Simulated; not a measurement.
`CCC(=O)OC(=O)CC` + CH₃OH → `CCC(=O)OC` + `CCC(=O)O`  (substitution at a C–O bond)

Computed with an electronic-structure code on PBE0-D4/def2-TZVP structures; ΔE is electronic, products minus reactants. CBS: MP2 limit from def2 TZ/QZ plus the TZ coupled-cluster correction, frozen cores. This one scheme is used for every species. Functionals use def2-TZVPP. Each species was taken in one conformer, which may not be the lowest.

`CCC(=O)OC(=O)CC`:

Z-matrix (Å, degrees):
```
C
C 1 1.526
H 1 1.091 2 111.1
H 1 1.092 2 111.0 3 120.5
H 1 1.091 2 110.1 3 -119.8
C 2 1.497 1 111.4 3 -61.1
H 2 1.094 1 109.9 3 59.0
H 2 1.090 1 111.3 3 179.2
O 6 1.385 2 110.4 1 70.1
O 6 1.188 2 127.0 1 -111.9
C 9 1.379 6 120.5 2 -145.8
O 11 1.189 9 122.7 6 27.9
C 11 1.499 9 110.6 6 -154.7
C 13 1.524 11 113.4 9 -56.0
H 13 1.090 11 106.8 9 -179.0
H 13 1.095 11 107.2 9 65.4
H 14 1.092 13 111.0 11 -59.8
H 14 1.090 13 111.3 11 60.9
H 14 1.091 13 110.1 11 -179.2
```

CH₃OH:

```xyz
6

C    -0.167    0.290    0.122
O     0.555   -0.503   -0.792
H    -0.320    1.262   -0.349
H     0.380    0.449    1.060
H    -1.151   -0.133    0.357
H     0.703   -1.364   -0.398
```

`CCC(=O)OC`:

Cartesian coordinates in Å:
```
C 1.883 1.196 -0.516
C 0.725 0.877 0.406
C -0.158 -0.221 -0.120
O 0.006 -0.820 -1.148
O -1.178 -0.460 0.717
C -2.072 -1.489 0.306
H 1.526 1.516 -1.496
H 2.498 1.993 -0.095
H 2.513 0.319 -0.670
H 0.092 1.753 0.579
H 1.072 0.569 1.398
H -2.828 -1.556 1.086
H -2.533 -1.239 -0.651
H -1.545 -2.438 0.203
```

`CCC(=O)O`:

```xyz
11

C    -0.150   -0.573   -1.355
C     0.510    0.205   -0.236
C    -0.292    0.204    1.032
O    -1.349   -0.341    1.199
O     0.319    0.906    2.006
H    -1.129   -0.157   -1.596
H    -0.300   -1.615   -1.071
H     0.467   -0.545   -2.254
H     1.501   -0.192    0.005
H     0.679    1.251   -0.513
H    -0.255    0.856    2.782
```

```csv
level,ΔE (kJ/mol)
BLYP-D4,-71.1
PBE,-79.8
```

What does CCSD(T)/CBS give? (Estimate.)

The calculation gave: -73.4 kJ/mol. The listed levels differ from it by 2.3, -6.4 kJ/mol.

Largest T1 diagnostic among the species: 0.014.

The D4 term adds +4.3 kJ/mol with B3LYP and +3.1 kJ/mol with PBE0; it sums over pairs of atoms, weighted by their polarisabilities, and B3LYP, whose exchange is more repulsive, gets the larger term. In def2-TZVPP, CCSD(T) changes the Hartree–Fock value by +5.7 kJ/mol (the triples alone add +0.9 kJ/mol) and MP2 changes it by +5.1 kJ/mol.

CCSD(T)/CBS has its own doubt, a few kJ/mol and more with outer-core shells, so smaller differences from it don't rank the levels.

B3LYP here is the variant with VWN-RPA as its local correlation; programs differ in this.

Wall times of runs on species here (6 to 19 atoms): PBE0-D4/def2-TZVPP single point (4 runs), 1.2 to 6.5 s each on 2 to 4 threads, plus one NVIDIA H100 GPU for one of the runs; BLYP-D4/def2-TZVPP single point (4 runs), 1.2 to 3.9 s each on 2 to 4 threads, plus one NVIDIA H100 GPU for one of the runs; CCSD(T)/def2-TZVPP single point (4 runs), 6.5 s to 2.1 min each on 2 to 4 threads, plus one NVIDIA H100 GPU for 2 of the runs; PBE0-D4/def2-TZVP relaxation (4 runs), 6 to 57 s each on 2 to 4 threads, plus one NVIDIA H100 GPU for 2 of the runs; PBE0-D4/def2-TZVP vibrational analysis (3 runs), 29 s to 2.1 min each on 2 to 4 threads, plus one NVIDIA H100 GPU for one of the runs. They ran on AMD EPYC 7R13 or Arm Neoverse V1 (where recorded). Some hosts and some GPUs were shared, so the times are rough. The program was a development build.
